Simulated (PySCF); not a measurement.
Level of theory: PySCF 2.14.0 with M06-2X/def2-TZVP. Isolated molecules, 0 K electronic values unless said otherwise. One relaxed conformer stands for a flexible species; it need not be the lowest. Excitations are Tamm–Dancoff values on a coarser integration grid. The basis has no diffuse functions, so Rydberg states are missing or too high.

Reference species (SMILES): `CN(C)B` (neutral, multiplicity 1).

| Property | Result |
|---|---|
| HOMO | -8.68 eV |
| T1 excitation (TDA) | 5.28 eV |

Changed species: `BB(O)O` (X = borono; the reference has X = dimethylamino).

**Question.** What does the change do to the HOMO and T1 excitation (TDA)?

**Answer.** the HOMO falls by 0.84 eV, to -9.52 eV; the T1 excitation (TDA) falls by 1.74 eV, to 3.54 eV.
